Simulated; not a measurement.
## Molecular dynamics of Si10H4F

input.yaml

```yaml
crystal:
  lattice:
    - [7.67918, 0.0, 0.0]
    - [0.0, 7.67918, 0.0]
    - [0.0, 0.0, 21.2555]
  atoms:
    - { symbol: H, position: [0.409392, 0.0, 0.0470466] }
    - { symbol: H, position: [0.090608, 0.0, 0.0470466] }
    - { symbol: H, position: [0.909392, 0.0, 0.0470466] }
    - { symbol: H, position: [0.590608, 0.0, 0.0470466] }
    - { symbol: H, position: [0.409392, 0.5, 0.0470466] }
    - { symbol: H, position: [0.090608, 0.5, 0.0470466] }
    - { symbol: H, position: [0.909392, 0.5, 0.0470466] }
    - { symbol: H, position: [0.590608, 0.5, 0.0470466] }
    - { symbol: Si, position: [0.25, 0.0, 0.0877655] }
    - { symbol: Si, position: [0.75, 0.0, 0.0877655] }
    - { symbol: Si, position: [0.25, 0.5, 0.0877655] }
    - { symbol: Si, position: [0.75, 0.5, 0.0877655] }
    - { symbol: Si, position: [0.25, 0.25, 0.1516313] }
    - { symbol: Si, position: [0.75, 0.25, 0.1516313] }
    - { symbol: Si, position: [0.25, 0.75, 0.1516313] }
    - { symbol: Si, position: [0.75, 0.75, 0.1516313] }
    - { symbol: Si, position: [0.0, 0.25, 0.2154972] }
    - { symbol: Si, position: [0.5, 0.25, 0.2154972] }
    - { symbol: Si, position: [0.0, 0.75, 0.2154972] }
    - { symbol: Si, position: [0.5, 0.75, 0.2154972] }
    - { symbol: Si, position: [0.0, 0.0, 0.279363] }
    - { symbol: Si, position: [0.5, 0.0, 0.279363] }
    - { symbol: Si, position: [0.0, 0.5, 0.279363] }
    - { symbol: Si, position: [0.5, 0.5, 0.279363] }
    - { symbol: Si, position: [0.25, 0.0969069, 0.3413469] }
    - { symbol: Si, position: [0.75, 0.0969069, 0.3413469] }
    - { symbol: Si, position: [0.25, 0.4030931, 0.3244102] }
    - { symbol: Si, position: [0.75, 0.4030931, 0.3244102] }
    - { symbol: F, position: [0.2464909, 0.3988625, 0.5242084] }
    - { symbol: F, position: [0.4179658, 0.3296516, 0.5265607] }
basis:
  ecutwfc: 420.0
kpoints:
  mp_grid: { grid: [1, 1, 1] }
hamiltonian:
  xc: pbe
  dispersion: d3bj
  pseudopotentials: { kind: paw, paw: { folder: soft_1 } }
scf:
  occupations: { method: fermi_dirac, width: 0.05 }
  lower_state_search: "off"
md:
  timestep: 0.5
  n_steps: 240
  ensemble: nve
  initial_velocities: zero
  seed: 614345
  initial_site_velocities:
    - { site: 28, velocity: [0.0, 0.0, -0.050392] }
    - { site: 29, velocity: [0.0, 0.0, -0.050392] }
  constraints: [{ sites: [0, 1, 2, 3, 4, 5, 6, 7, 8, 9, 10, 11] }]
```

Launched with:

```bash
$ dft run input.yaml --threads 1 --pin off --max-ram 3072MiB --backend cpu --events-out ev --progress --plain --runs-dir out
```

It starts from an unrelaxed structure (largest force component 1.60 eV/Å).

Output, in part (warnings, step lines):

```
WARN: dispersion: an atom stands within reach of a switch of its C6 between two reference coordination numbers of its element: through that C6 alone, e_disp changes by 0.025 eV or more while the distances to its neighbours run over a stretch of 0.05 Å that contains this geometry (sites counted from …
md step     0: t =     0.00 fs  T =  2149.0 K  F+E_penalty+E_count = -14444.86204787 eV  E_kin = 5.000103 eV  conserved = -14439.86194437 eV  (23 SCF iters)
md step     1: t =     0.50 fs  T =  2150.0 K  F+E_penalty+E_count = -14444.86424014 eV  E_kin = 5.002296 eV  conserved = -14439.86194403 eV  (9 SCF iters)
md step     2: t =     1.00 fs  T =  2151.6 K  F+E_penalty+E_count = -14444.86810844 eV  E_kin = 5.006164 eV  conserved = -14439.86194487 eV  (9 SCF iters)
md step     3: t =     1.50 fs  T =  2154.0 K  F+E_penalty+E_count = -14444.87365019 eV  E_kin = 5.011704 eV  conserved = -14439.86194612 eV  (10 SCF iters)
md step     4: t =     2.00 fs  T =  2157.1 K  F+E_penalty+E_count = -14444.88084938 eV  E_kin = 5.018901 eV  conserved = -14439.86194812 eV  (10 SCF iters)
md step     5: t =     2.50 fs  T =  2160.9 K  F+E_penalty+E_count = -14444.88967724 eV  E_kin = 5.027726 eV  conserved = -14439.86195147 eV  (5 SCF iters)
md step     6: t =     3.00 fs  T =  2165.4 K  F+E_penalty+E_count = -14444.90009262 eV  E_kin = 5.038138 eV  conserved = -14439.86195459 eV  (4 SCF iters)
md step     7: t =     3.50 fs  T =  2170.5 K  F+E_penalty+E_count = -14444.91204400 eV  E_kin = 5.050086 eV  conserved = -14439.86195808 eV  (5 SCF iters)
[... lines left out ...]
```

The steps, from the saved trajectory:

```csv
time (fs),T (K),potential energy less start (eV),conserved less start (meV/atom)
0.0,2149,0.000,0.00
4.0,2176,-0.063,0.00
8.0,2241,-0.214,0.00
12.0,2324,-0.408,0.00
16.0,2410,-0.608,0.00
20.0,2497,-0.810,0.00
24.0,2596,-1.041,0.00
28.0,2731,-1.354,0.00
32.0,2936,-1.831,0.01
36.0,3256,-2.575,0.01
40.0,3771,-3.774,0.02
44.0,4485,-5.437,-0.05
48.0,4663,-5.856,-0.26
52.0,3493,-3.120,0.24
56.0,4514,-5.509,-0.24
60.0,4641,-5.799,-0.06
64.0,4110,-4.564,0.00
68.0,3620,-3.422,0.00
72.0,3285,-2.643,0.00
76.0,3103,-2.219,0.00
80.0,3033,-2.056,-0.01
84.0,3027,-2.044,-0.01
88.0,3072,-2.148,-0.01
92.0,3137,-2.299,-0.01
96.0,3168,-2.371,-0.01
100.0,3159,-2.351,-0.01
104.0,3144,-2.316,-0.01
108.0,3128,-2.279,-0.01
112.0,3083,-2.173,-0.01
116.0,2982,-1.937,-0.01
120.0,2835,-1.596,-0.01
```

All steps were run. The conserved energy stayed within 0.26 meV per atom of its start (net change -0.008 meV per atom), so the integration is sound. A run of 0.12 ps of so small a system gives no equilibrium averages. Limits of this set-up: coarse k mesh, slab without dipole correction.

Mean squared displacements from the first frame to the last: H 0.00 Å², Si 0.40 Å², F 26.05 Å².

Last frame:

```xyz
30
Lattice="7.6792 0.0000 0.0000 0.0000 7.6792 0.0000 0.0000 0.0000 21.2555" Properties=species:S:1:pos:R:3
H 3.144 0.000 1.000
H 0.696 0.000 1.000
H 6.983 0.000 1.000
H 4.535 0.000 1.000
H 3.144 3.840 1.000
H 0.696 3.840 1.000
H 6.983 3.840 1.000
H 4.535 3.840 1.000
Si 1.920 0.000 1.865
Si 5.759 0.000 1.865
Si 1.920 3.840 1.865
Si 5.759 3.840 1.865
Si 1.761 1.937 3.151
Si 5.710 1.991 3.111
Si 1.740 5.697 3.007
Si 5.818 5.681 3.048
Si -0.166 1.904 4.365
Si 3.817 1.888 4.157
Si -0.033 5.485 4.512
Si 3.757 6.071 3.951
Si 0.285 -0.127 5.352
Si 4.055 0.006 5.444
Si 0.500 4.154 6.408
Si 4.298 4.074 5.479
Si 2.021 0.348 6.823
Si 5.989 0.160 6.716
Si 1.961 2.401 5.263
Si 6.237 2.823 6.064
F -1.380 5.038 7.094
F 4.304 1.878 6.779
```

Run time: 25 min on 1 thread of Intel(R) Xeon(R) Platinum 8259CL CPU @ 2.50GHz (Skylake/Cascade Lake) (shared host), peak memory 0.97 GiB.
